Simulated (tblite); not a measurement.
Parent: `[SiH3:1][CH2:2][CH2:3][c:4]1[n:5][cH:6][cH:7][o:8]1` with Si1–C2–C3–C4 -57°, C2–C3–C4–N5 -87°, C5H9NOSi.

The geometries are computed with GFN2-xTB (gas phase). One conformer each, not checked by frequencies here.

```tsv
coordinate of the parent	value
Si1–C2	1.906 Å
C2–C3	1.534 Å
C3–C4	1.482 Å
C4–N5	1.295 Å
N5–C6	1.366 Å
C6–C7	1.356 Å
C7–O8	1.352 Å
C4–O8	1.347 Å
Si1–C2–C3	113.3°
C2–C3–C4	110.5°
C3–C4–N5	127.3°
C3–C4–O8	119.4°
N5–C4–O8	113.3°
C4–N5–C6	105.3°
N5–C6–C7	108.6°
C6–C7–O8	107.9°
C4–O8–C7	105.0°
```

**Question.** How does the shared frame change in `[SiH3:1][CH2:2][SiH2:3][CH2:4][c:5]1[n:6][cH:7][cH:8][o:9]1` with Si1–C2–Si3–C4 65°, C2–Si3–C4–C5 62°, Si3–C4–C5–N6 -81°, C5H11NOSi2? Atoms pair as C3 = C4, C4 = C5, N5 = N6, C6 = C7, C7 = C8, O8 = O9 (parent first).

**Answer.** 
```csv
parent,relative,value in the relative,change
C3–C4,C4–C5,1.466 Å,-0.016
C4–N5,C5–N6,1.299 Å,+0.004
N5–C6,N6–C7,1.367 Å,+0.001
C6–C7,C7–C8,1.355 Å,-0.001
C7–O8,C8–O9,1.357 Å,+0.005
C4–O8,C5–O9,1.347 Å,0.000
C3–C4–N5,C4–C5–N6,126.9°,-0.4
C3–C4–O8,C4–C5–O9,119.8°,+0.4
N5–C4–O8,N6–C5–O9,113.2°,-0.1
C4–N5–C6,C5–N6–C7,105.3°,0.0
N5–C6–C7,N6–C7–C8,108.8°,+0.2
C6–C7–O8,C7–C8–O9,107.8°,-0.1
C4–O8–C7,C5–O9–C8,105.0°,0.0
```

Of the parent's bonds, C3–C4 changes most (-0.016 Å). Bonds of the relative outside the shared frame: Si1–C2 1.904, C2–Si3 1.892, Si3–C4 1.919 Å. Point group C1 → C1.

**Question.** How does the shared frame change in `[OH:1][c:2]1[cH:3][n:4][c:5]([CH2:6][CH2:7][SiH3:8])[o:9]1` with H–O1–C2–C3 178°, N4–C5–C6–C7 -102°, C5–C6–C7–Si8 -57°, C5H9NO2Si? Atoms pair as Si1 = Si8, C2 = C7, C3 = C6, C4 = C5, N5 = N4, C6 = C3, C7 = C2, O8 = O9 (parent first).

**Answer.** 
```json
{"parent": "Si1–C2", "relative": "Si8–C7", "value in the relative": "1.906 Å", "change": "0.000"}
{"parent": "C2–C3", "relative": "C7–C6", "value in the relative": "1.533 Å", "change": "-0.001"}
{"parent": "C3–C4", "relative": "C6–C5", "value in the relative": "1.480 Å", "change": "-0.002"}
{"parent": "C4–N5", "relative": "C5–N4", "value in the relative": "1.288 Å", "change": "-0.007"}
{"parent": "N5–C6", "relative": "N4–C3", "value in the relative": "1.371 Å", "change": "+0.005"}
{"parent": "C6–C7", "relative": "C3–C2", "value in the relative": "1.359 Å", "change": "+0.003"}
{"parent": "C7–O8", "relative": "C2–O9", "value in the relative": "1.355 Å", "change": "+0.003"}
{"parent": "C4–O8", "relative": "C5–O9", "value in the relative": "1.363 Å", "change": "+0.016"}
{"parent": "Si1–C2–C3", "relative": "Si8–C7–C6", "value in the relative": "114.0°", "change": "+0.7"}
{"parent": "C2–C3–C4", "relative": "C7–C6–C5", "value in the relative": "110.8°", "change": "+0.3"}
{"parent": "C3–C4–N5", "relative": "C6–C5–N4", "value in the relative": "128.5°", "change": "+1.2"}
{"parent": "C3–C4–O8", "relative": "C6–C5–O9", "value in the relative": "118.5°", "change": "-0.9"}
{"parent": "N5–C4–O8", "relative": "N4–C5–O9", "value in the relative": "112.9°", "change": "-0.4"}
{"parent": "C4–N5–C6", "relative": "C5–N4–C3", "value in the relative": "106.2°", "change": "+0.9"}
{"parent": "N5–C6–C7", "relative": "N4–C3–C2", "value in the relative": "107.9°", "change": "-0.7"}
{"parent": "C6–C7–O8", "relative": "C3–C2–O9", "value in the relative": "108.5°", "change": "+0.6"}
{"parent": "C4–O8–C7", "relative": "C5–O9–C2", "value in the relative": "104.5°", "change": "-0.5"}
```

Of the parent's bonds, C4–O8 changes most (+0.016 Å). Bonds of the relative outside the shared frame: O1–C2 1.339 Å. Point group C1 → C1.

**Question.** How does the shared frame change in `[SiH3:1][CH2:2][CH2:3][O:4][c:5]1[n:6][cH:7][cH:8][o:9]1` with Si1–C2–C3–O4 -175°, C2–C3–O4–C5 -73°, C3–O4–C5–N6 -2°, C5H9NO2Si? Atoms pair as C4 = C5, N5 = N6, C6 = C7, C7 = C8, O8 = O9 (parent first).

**Answer.** 
```tsv
parent	relative	value in the relative	change
C4–N5	C5–N6	1.295 Å	0.000
N5–C6	N6–C7	1.373 Å	+0.007
C6–C7	C7–C8	1.351 Å	-0.005
C7–O8	C8–O9	1.366 Å	+0.014
C4–O8	C5–O9	1.339 Å	-0.008
N5–C4–O8	N6–C5–O9	114.7°	+1.4
C4–N5–C6	C5–N6–C7	104.3°	-1.0
N5–C6–C7	N6–C7–C8	109.0°	+0.4
C6–C7–O8	C7–C8–O9	108.0°	+0.1
C4–O8–C7	C5–O9–C8	104.0°	-1.0
```

Of the parent's bonds, C7–O8 changes most (+0.014 Å). Bonds of the relative outside the shared frame: Si1–C2 1.901, C2–C3 1.517, C3–O4 1.432, O4–C5 1.320 Å. Point group C1 → C1.

Timing: 4 timed runs behind this (GFN2-xTB geometry optimisation; inputs of 17 to 20 atoms) took 0.46 to 0.93 s of wall time each, on one thread of AMD EPYC 9B45 or Arm Neoverse N1. The hosts were shared with other jobs, which can slow a run.
